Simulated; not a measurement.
`[SiH3][CH2][AlH][CH2]Cl` and `[SiH3][CH2][AlH][Cl]` differ in one atom or group.

PBE0-D4/def2-TZVP geometries, multiplicity 1. Each molecule was computed in one conformer, which needn't be the lowest.

```tsv
property	`[SiH3][CH2][AlH][CH2]Cl`
HOMO energy (B3LYP/def2-TZVPP) / eV	-7.70
HOMO–LUMO gap (ωB97M-V/def2-TZVPP) / eV	11.07
size of the dipole moment (PBE/def2-TZVPP) / D	0.97
HOMO energy (PBE/def2-TZVPP) / eV	-6.67
LUMO energy (PBE0/def2-TZVPP) / eV	-0.68
HOMO–LUMO gap (PBE/def2-TZVPP) / eV	5.10
```

(1) What does the change do to each property? (An estimate is asked.)

Answers

(1) The calculation gave: 
```json
{"property": "HOMO energy (B3LYP/def2-TZVPP) / eV", "`[SiH3][CH2][AlH][Cl]`": "-8.00", "shift": "-0.30"}
{"property": "HOMO–LUMO gap (ωB97M-V/def2-TZVPP) / eV", "`[SiH3][CH2][AlH][Cl]`": "10.69", "shift": "-0.38"}
{"property": "size of the dipole moment (PBE/def2-TZVPP) / D", "`[SiH3][CH2][AlH][Cl]`": "1.75", "shift": "0.78"}
{"property": "HOMO energy (PBE/def2-TZVPP) / eV", "`[SiH3][CH2][AlH][Cl]`": "-6.97", "shift": "-0.30"}
{"property": "LUMO energy (PBE0/def2-TZVPP) / eV", "`[SiH3][CH2][AlH][Cl]`": "-1.32", "shift": "-0.64"}
{"property": "HOMO–LUMO gap (PBE/def2-TZVPP) / eV", "`[SiH3][CH2][AlH][Cl]`": "4.89", "shift": "-0.21"}
```

With PBE0 the HOMO falls by 0.30 eV and the LUMO falls by 0.64 eV, so the gap narrows by about 0.34 eV. PBE moves the HOMO by -0.30 eV and ωB97M-V by -0.26 eV. Dipoles are sizes alone; their direction can turn.

B3LYP here is the variant with VWN-RPA as its local correlation; programs differ in this.

Positive LUMOs are unbound, so they and the gaps depend on the basis.

Wall times of runs on species here (10 to 13 atoms): PBE0-D4/def2-TZVPP single point (2 runs), 1.6 to 8.5 s each on 2 to 4 threads; B97M-V/def2-TZVPP single point, 16 s on 2 threads; wB97M-V/def2-TZVPP single point (2 runs), 5.5 to 27 s each on 2 to 4 threads; PBE0-D4/def2-TZVP relaxation (2 runs), 60 s to 1.9 min each on 2 to 4 threads; PBE0-D4/def2-TZVP vibrational analysis, 5.2 min on 2 threads. They ran on AMD EPYC 9R45 or Intel Xeon Platinum 8259CL. The hosts were shared with other jobs. The program was a development build.
